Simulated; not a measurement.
A nudged elastic band was laid between two geometries of CH5InO2 (9 atoms, charge 0, multiplicity 1).

Method: RKS B3LYP-D4/def2-SVP.

```
movable images  : 5
climbing image  : yes
spring          : 5.0 eV/Å²
optimiser       : quadratic models (default)
start path      : through a guess of the saddle point
force threshold : 0.05 eV/Å
iteration limit : 60
end points      : relaxed
```

Image 0:

```xyz
9
Properties=species:S:1:pos:R:3
C -0.205 1.513 -0.666
O -0.580 0.307 -0.061
In 0.648 -1.193 0.469
O -0.473 -2.650 1.254
H 0.891 1.650 -0.779
H -0.574 2.376 -0.077
H -0.644 1.603 -1.680
H 2.345 -1.211 0.285
H -1.408 -2.396 1.255
```

Image 6:

```xyz
9
Properties=species:S:1:pos:R:3
C 0.041 1.311 -0.531
O 0.622 0.364 0.338
In 1.299 -2.020 -0.290
O -0.526 -1.771 0.775
H 0.841 1.793 -1.116
H -0.490 2.104 0.028
H -0.676 0.853 -1.238
H -0.087 -0.214 0.749
H -1.024 -2.421 1.285
```

Problem. Which bonds break or form, and what moves?

Solution. Bonds broken: O2–In3, In3–H8. Bonds formed: O2–H8.

Problem. What energy profile does the band end with?

Solution. It converged. The highest image is number 2 of 0 to 6, 1.52 eV above the first end and 2.98 eV above the last; the last end lies 1.46 eV below the first. Neighbouring images differ by up to 2.5 eV, so the band resolves the path poorly. A vibrational analysis at the climbing image gives one clearly imaginary mode, 1076i cm⁻¹: a first-order saddle point. The orbitals stay closed-shell, which can raise the energy where a bond breaks towards radicals; this wasn't checked here.

```tsv
image	path coordinate (Å)	energy (eV)	O2–In3 (Å)	In3–H8 (Å)	O2–H8 (Å)
0	0.00	0.00	2.01	1.71	3.31
1	1.96	0.01	2.01	1.71	3.36
2	3.91	1.52	2.16	1.76	1.65
3	5.78	-1.01	2.64	3.04	0.97
4	7.64	-1.08	2.66	3.33	0.97
5	9.51	-1.11	2.69	2.81	0.97
6	11.37	-1.46	2.56	2.50	1.00
```

Problem. What is the geometry of the highest image?

Solution. 
```xyz
9
Properties=species:S:1:pos:R:3:forces:R:3
C -0.104 1.390 -0.703 0.00 0.00 0.00
O 0.307 0.575 0.353 0.00 0.00 0.00
In 0.748 -1.413 1.085 0.00 0.00 0.00
O -0.584 -2.899 0.869 0.00 0.00 0.00
H 0.441 1.182 -1.648 0.00 0.00 0.00
H 0.043 2.462 -0.465 0.00 0.00 0.00
H -1.184 1.254 -0.920 0.00 0.00 0.00
H 1.749 0.025 0.940 0.00 0.00 0.00
H -1.415 -2.574 0.488 0.00 0.00 0.00
```

The band took 29 iterations and of the order of 7 core-minutes.

Time of the run: 3.5 min on 2 threads of AMD EPYC 9R14 (Zen 4) (shared host), peak memory 0.22 GiB.
